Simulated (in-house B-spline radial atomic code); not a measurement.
Configurations of Hs2+, with energies counted from [Rn] 5f14 (6d3/2)4 (6d5/2)1 7s1. Level of theory: Dirac-Hartree-Fock, average of each configuration as written, Fermi nucleus of rms radius 5.96664 fm; calculated with a radial B-spline atomic code at the basis-set limit. Energies include first-order Breit, QED and recoil terms.

Occupations are held fixed; configurations that lie above the ionisation limit could autoionise.

```tsv
configuration	E - E(ref) (eV)	highest orbital	its <r> (bohr)
[Rn] 5f14 (6d3/2)2 (6d5/2)3 7s1	4.0437	7s1/2	2.556
[Rn] 5f14 (6d3/2)1 (6d5/2)4 7s1	5.7045	7s1/2	2.548
[Rn] 5f14 (6d3/2)4 (6d5/2)1 (6g7/2)1	22.599	6g7/2	14.6
[Rn] 5f14 (6d3/2)4 (6d5/2)1 (10g9/2)1	24.781	10g9/2	46.57
[Xe] 4f14 5d10 5f14 6s2 (6p1/2)2 (6p3/2)3 (6d5/2)5 7s2	49.272	7s1/2	2.484
[Xe] 4f14 (5d3/2)3 (5d5/2)6 5f14 (5g9/2)1 6s2 6p6 (6d5/2)5 7s1	275.86	5g9/2	9.114
```

Task: Order these further configurations by energy, lowest first.
A. [Rn] 5f14 (6d3/2)4 7s1 (8g7/2)1
B. [Rn] (5f5/2)6 (5f7/2)7 (6d3/2)3 (6d5/2)2 7s1 (9p3/2)1
C. [Rn] 5f14 (6d3/2)4 (6d5/2)1 (8f5/2)1
D. [Rn] (5f5/2)6 (5f7/2)7 (6d3/2)1 (6d5/2)4 7s1 (8p1/2)1
E. [Rn] 5f14 (6d5/2)5 7s1

Result: E (7.1212 eV), C (22.454 eV), A (23.587 eV), B (63.785 eV), D (64.13 eV).

Task: How far above the reference does [Rn] (5f5/2)6 (5f7/2)7 (6d3/2)4 (6d5/2)1 (6g9/2)1 7s1 lie?

Result: 62.991 eV; its least bound orbital is 6g9/2 with <r> = 14.6 bohr.

Cost: 13 timed runs behind this needed 2 to 6.9 s of wall time each (median 2.3 s), on one thread (processor not recorded).
